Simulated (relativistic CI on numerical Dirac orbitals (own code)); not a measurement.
**Ts98+: q coefficients and field-shift factors**

Computed by Dirac-Coulomb-Breit CI, KLI orbitals optimised for each configuration, derivatives by finite differences, unscaled Slater integrals, QED left out (own radial code, finite nucleus).

Configurations in the expansion (outside the closed core [Ne]): 3s2 3p6 3d, 3s2 3p5 3d2, 3s2 3p4 3d3, 3s 3p6 3d2, 3p6 3d3, 3s2 3p6 4s, 3s 3p5 3d3, 3s2 3p6 4p. Levels of other configurations are missing.

With x = (α/α₀)² − 1 an excitation energy changes as ω = ω₀ + qx; K = 2q/ω₀ is the relative enhancement. Terms are leading LS components, so labels can repeat. The field-shift factor is F = δν/δ⟨r²⟩ for the transition from the lowest level.

Lowest level 3s2 3p6 3d 2D_3/2.

```
               Level  ω₀ (cm⁻¹)   q (cm⁻¹)  F (GHz/fm²)
 3s2 3p5 3d2 4D°_3/2    3896727     526200         1560
 3s2 3p5 3d2 4D°_1/2    3981487     547500         1570
 3s2 3p5 3d2 4F°_5/2    3992201     504500         1570
 3s2 3p5 3d2 2G°_7/2    3993110     474400         1580
 3s2 3p5 3d2 2P°_3/2    4395441     572900         1620
   3s2 3p6 3d 2D_5/2    5148324  5.436e+06         2080
  3s2 3p4 3d3 2D_3/2    7995773    1.1e+06         3280
  3s2 3p4 3d3 4P_1/2    8084000  1.127e+06         3290
  3s2 3p4 3d3 2F_7/2    8089840  1.055e+06         3300
  3s2 3p4 3d3 2D_5/2    8097328   1.08e+06         3270
  3s2 3p4 3d3 2D_3/2    8415182  1.132e+06         3250
 3s2 3p5 3d2 4D°_5/2    8941061  5.934e+06         3640
 3s2 3p5 3d2 4G°_9/2    8972896  5.878e+06         3700
 3s2 3p5 3d2 4F°_7/2    9043236  5.907e+06         3690
3s2 3p5 3d2 2H°_11/2    9109171  5.836e+06         3710
 3s2 3p5 3d2 4D°_3/2    9116562   5.94e+06         3640
 3s2 3p5 3d2 4P°_5/2    9129370   5.92e+06         3670
 3s2 3p5 3d2 2G°_7/2    9149740  5.893e+06         3660
 3s2 3p5 3d2 2S°_1/2    9273025  5.953e+06         3640
 3s2 3p5 3d2 2G°_7/2    9322220  5.916e+06         3670
 3s2 3p5 3d2 4D°_5/2    9358332   5.95e+06         3690
 3s2 3p5 3d2 2G°_9/2    9376793  5.893e+06         3680
 3s2 3p5 3d2 4S°_3/2    9425635  5.976e+06         3670
```

At this charge energies of transitions that change n are usually good to better than 1 %, and those within a shell (Δn = 0) to a few per cent.

(1) Which transition from the lowest level has the largest |K|?

Results:

(1) 3s2 3p6 3d 2D_5/2 at 5148324 cm⁻¹, K = 2.11.
